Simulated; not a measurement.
Values are calculated unless marked as measured or tabulated.
Re+, configuration [Kr] 4d10 4f14 5s2 5p5.75 5d5 6s1 6p0.25 (fractional occupations, a model configuration).

Level of theory: Dirac Kohn-Sham, revPBE, spin-unpolarised, spherical densities, finite nucleus; open shells are shared between the two j in proportion to 2j + 1; Fermi nuclear charge, rms radius 5.3698 fm (a radial shooting solver on a logarithmic mesh with Libxc functionals).

Energy parts (hartree):
| part | energy |
|---|---|
| total | -16714.5233 |
| kinetic | 18892.0610 |
| electron-nucleus | -41781.2389 |
| Hartree | 6507.5919 |
| exchange-correlation | -332.9372 |

Orbitals (lengths in bohr, moments of r in powers of bohr; r(max) is where P^2 peaks):
| orbital | occ. | eigenvalue (hartree) | r(max) |
|---|---|---|---|
| 1s1/2 | 2 | -2629.185 | 0.01124 |
| 2s1/2 | 2 | -455.8463 | 0.06472 |
| 2p1/2 | 2 | -436.2653 | 0.04802 |
| 2p3/2 | 4 | -383.3629 | 0.05496 |
| 3s1/2 | 2 | -105.8008 | 0.1822 |
| 3p1/2 | 2 | -97.04281 | 0.1705 |
| 3p3/2 | 4 | -85.55393 | 0.1847 |
| 3d3/2 | 4 | -70.82221 | 0.1445 |
| 3d5/2 | 6 | -68.32821 | 0.1485 |
| 4s1/2 | 2 | -22.35731 | 0.4131 |
| 4p1/2 | 2 | -18.69971 | 0.4125 |
| 4p3/2 | 4 | -16.02039 | 0.4423 |
| 4d3/2 | 4 | -10.01037 | 0.4382 |
| 4d5/2 | 6 | -9.51521 | 0.4476 |
| 4f5/2 | 6 | -1.95173 | 0.4145 |
| 4f7/2 | 8 | -1.85936 | 0.4194 |
| 5s1/2 | 2 | -3.46686 | 0.9383 |
| 5p1/2 | 1.91667 | -2.35959 | 1.003 |
| 5p3/2 | 3.83333 | -1.95417 | 1.085 |
| 5d3/2 | 2 | -0.53382 | 1.379 |
| 5d5/2 | 3 | -0.49818 | 1.421 |
| 6s1/2 | 1 | -0.48290 | 2.453 |
| 6p1/2 | 0.0833333 | -0.29085 | 2.984 |
| 6p3/2 | 0.166667 | -0.25785 | 3.267 |
| 7s1/2 | 0 | -0.13478 | 6.425 |

The highest occupied level is 6p3/2 at -7.017 eV. The electron density at the nucleus is 1.548e+06 e/bohr^3. The density falls to 0.001 e/bohr^3 at r = 4.33 bohr.

The run behind this took 0.19 s of wall time on one thread (processor not recorded).
